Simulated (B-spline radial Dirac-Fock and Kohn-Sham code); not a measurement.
# X-ray form factors of curium in several charge states

Level of theory: Dirac-Fock orbitals of the configuration average with a finite nucleus; a radial atomic solver.

Configurations: Cm⁷⁺ [Xe] 4f14 5d10 5f5 6s2 6p4; Cm⁸⁺ [Xe] 4f14 5d10 5f5 6s2 6p3; Cm⁹⁺ [Xe] 4f14 5d10 5f5 6s2 6p2. The first column is f₀ of Cm⁷⁺, the others are differences from it.

| s (Å⁻¹) | Cm⁷⁺ | Δ Cm⁸⁺ | Δ Cm⁹⁺ |
| --- | --- | --- | --- |
| 0 | 89.000 | -1.000 | -2.000 |
| 0.05 | 88.346 | -0.944 | -1.892 |
| 0.1 | 86.465 | -0.791 | -1.594 |
| 0.15 | 83.583 | -0.578 | -1.177 |
| 0.2 | 80.009 | -0.351 | -0.730 |
| 0.25 | 76.066 | -0.153 | -0.332 |
| 0.3 | 72.034 | -0.007 | -0.035 |
| 0.35 | 68.116 | +0.078 | +0.144 |
| 0.4 | 64.432 | +0.110 | +0.217 |
| 0.45 | 61.032 | +0.104 | +0.212 |
| 0.5 | 57.921 | +0.077 | +0.162 |
| 0.6 | 52.475 | +0.011 | +0.028 |
| 0.7 | 47.863 | -0.029 | -0.057 |
| 0.8 | 43.896 | -0.037 | -0.076 |
| 0.9 | 40.447 | -0.026 | -0.054 |
| 1 | 37.419 | -0.010 | -0.022 |
| 1.1 | 34.729 | +0.003 | +0.005 |
| 1.2 | 32.306 | +0.010 | +0.020 |
| 1.4 | 28.055 | +0.010 | +0.021 |
| 1.6 | 24.437 | +0.003 | +0.007 |

Values without a named source are computed, but for edge energies of neutral atoms, which are taken from tables.
